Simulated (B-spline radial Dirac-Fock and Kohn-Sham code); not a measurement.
## Binding energies of Pu⁴⁺

System: plutonium as Pu⁴⁺, configuration [Rn] 5f4; nuclear rms radius 5.8948 fm (A = 244).

Input file task.json (cfg lists n, l and occupation; rrms is the nuclear radius in fm):

```json
{"items": [{
  "Z": 94,
  "q": 4,
  "cfg": [[1, 0, 2], [2, 0, 2], [2, 1, 6], [3, 0, 2], [3, 1, 6], [3, 2, 10], [4, 0, 2], [4, 1, 6], [4, 2, 10], [4, 3, 14], [5, 0, 2], [5, 1, 6], [5, 2, 10], [5, 3, 4], [6, 0, 2], [6, 1, 6]],
  "A": 244,
  "rrms": 5.8948,
  "do": ["binding"]
}]}
```

Run with: `python xray_run.py task.json out`

Calculated with a radial finite-basis atomic code, using Dirac-Fock energy differences between relaxed states, corrected for Breit and QED terms. Correlation and solid-state effects are left out. Energies are counted from the vacuum level.

All terms are in eV, carry their sign (relaxation lowers the binding energy) and add up to the binding energy; ⟨r⟩ is the mean radius of the orbital in the initial state.

```tsv
subshell	−ε (Koopmans)	relaxation	Gaunt	retardation	self-energy	vacuum polarisation	binding energy	⟨r⟩ (bohr)
K (1s)	122731.2	-105.62	-572.96	55.56	-372.65	95.97	121831.5	0.013
L1 (2s)	23338.4	-62.86	-70.37	5.50	-61.80	15.39	23164.2	0.055
L2 (2p1/2)	22497.7	-68.85	-118.53	11.13	-6.04	1.95	22317.3	0.044
L3 (2p3/2)	18231.9	-62.34	-74.27	17.90	-5.70	-0.45	18107.1	0.055
M1 (3s)	6051.5	-35.30	-13.99	1.10	-14.51	3.61	5992.4	0.142
M2 (3p1/2)	5669.2	-36.96	-23.58	1.79	-1.79	0.51	5609.2	0.134
M3 (3p3/2)	4670.9	-33.37	-14.26	3.63	-1.52	-0.14	4625.3	0.152
M4 (3d3/2)	4071.3	-37.18	-10.49	1.03	0.92	-0.16	4025.4	0.131
M5 (3d5/2)	3872.7	-36.01	-7.35	1.12	0.42	-0.15	3830.7	0.137
N1 (4s)	1639.9	-16.09	-3.21	0.25	-3.88	0.97	1617.9	0.309
N2 (4p1/2)	1465.2	-16.27	-5.53	0.40	-0.40	0.13	1443.5	0.307
N3 (4p3/2)	1198.8	-14.40	-2.98	0.87	-0.33	-0.05	1181.9	0.343
N4 (4d3/2)	920.4	-14.73	-1.70	0.13	0.28	-0.05	904.3	0.339
N5 (4d5/2)	871.4	-14.18	-0.95	0.16	0.16	-0.05	856.5	0.349
N6 (4f5/2)	504.3	-15.09	0.11	-0.11	0.25	-0.04	489.4	0.337
N7 (4f7/2)	491.5	-14.80	0.45	-0.10	0.20	-0.04	477.2	0.343
O1 (5s)	415.4	-6.10	-0.68	0.04	-0.96	0.24	408.0	0.643
O2 (5p1/2)	343.9	-5.82	-1.16	0.07	-0.06	0.03	337.0	0.668
O3 (5p3/2)	279.5	-4.92	-0.55	0.19	-0.05	-0.02	274.1	0.742
O4 (5d3/2)	171.1	-4.21	-0.17	0.00	0.08	-0.02	166.8	0.826
O5 (5d5/2)	161.2	-3.96	-0.03	0.01	0.06	-0.01	157.2	0.853
O6,7 (5f)	49.91	-1.95	0.14	-0.03	0.04	-0.01	48.11	1.225
P1 (6s)	100.1	-1.06	-0.13	0.00	-0.20	0.05	98.80	1.402
P2 (6p1/2)	76.08	-0.92	-0.20	0.01	-0.01	0.00	74.96	1.528
P3 (6p3/2)	63.71	-0.63	-0.08	0.03	0.00	0.00	63.01	1.721
```

For the deepest level, K (1s), the Breit terms make up -0.425 % of the binding energy, QED -0.227 % and orbital relaxation -0.087 %.

Spin-orbit splittings: 2p 4210.2 eV, 3p 983.9 eV, 3d 194.7 eV, 4p 261.6 eV, 4d 47.78 eV, 4f 12.24 eV, 5p 62.87 eV, 5d 9.52 eV.

Going to the tabulated ground configuration of the next ion removes an electron from O6,7 (5f), computed at 48.11 eV. NIST lists 49 ± 1.9 eV as the ionisation energy of this species (theoretical), +0.89 eV from the computed value, within the stated uncertainty.
